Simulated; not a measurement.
Starting geometry of a relaxation: C2H6Cl2Si (intended: SMILES [SiH3]CC(Cl)Cl), positions of Si1 and C2 exchanged.

```xyz
11

Si     0.1654    -0.0054     0.7407
C     -1.4147    -0.4112    -0.2012
C      1.3403     0.4151    -0.1524
Cl     0.9807     1.9048    -1.0689
Cl     1.8214    -0.8857    -1.2769
H     -1.1753    -1.5279    -1.1271
H     -2.4608    -0.7977     0.7567
H     -1.8665     0.7668    -0.9560
H     -0.0600     0.8130     1.4567
H      0.4564    -0.9012     1.3289
H      2.2132     0.6295     0.4995
```
Charge 0, spin multiplicity 1.

Task: Does this structure survive relaxation with PBE/def2-TZVP, restricted as run, and what comes out?

Result: After 9 energy evaluations the energy has fallen by 10.51 eV and it rearranges, SMILES C[SiH2]C(Cl)Cl. Against the start: Newly counted as bonds: C2–H6 (1.47 → 1.10 Å), C2–H7 (1.47 → 1.10 Å), C2–H8 (1.47 → 1.10 Å). The end point (Cs): minimum.

Final geometry:
Bond lengths (Å): Si1–C2 1.871, Si1–C3 1.915, Si1–H9 1.496, Si1–H10 1.496, C2–H6 1.099, C2–H7 1.099, C2–H8 1.099, C3–Cl4 1.799, C3–Cl5 1.799, C3–H11 1.096; angles (°): C2–Si1–C3 110.7, C2–Si1–H9 112.0, C2–Si1–H10 112.0, C3–Si1–H9 106.3, C3–Si1–H10 106.3, H9–Si1–H10 109.1, Si1–C2–H6 110.7, Si1–C2–H7 110.1, Si1–C2–H8 110.7, H6–C2–H7 108.3, H6–C2–H8 108.6, H7–C2–H8 108.3, Si1–C3–Cl4 109.9, Si1–C3–Cl5 109.9, Si1–C3–H11 113.5, Cl4–C3–Cl5 111.5, Cl4–C3–H11 105.9, Cl5–C3–H11 105.9.

The intended structure (SMILES [SiH3]CC(Cl)Cl) lies 0.376 eV higher at this level. Bonds are judged by distance (1.2 times the sum of covalent radii, 1.32 for bridging hydrogen, 1.5 where pieces are held stiffly; atoms across a flat four-ring of two O, N, S or halogen bridges, and doubly bridged s-block atoms, are not joined).
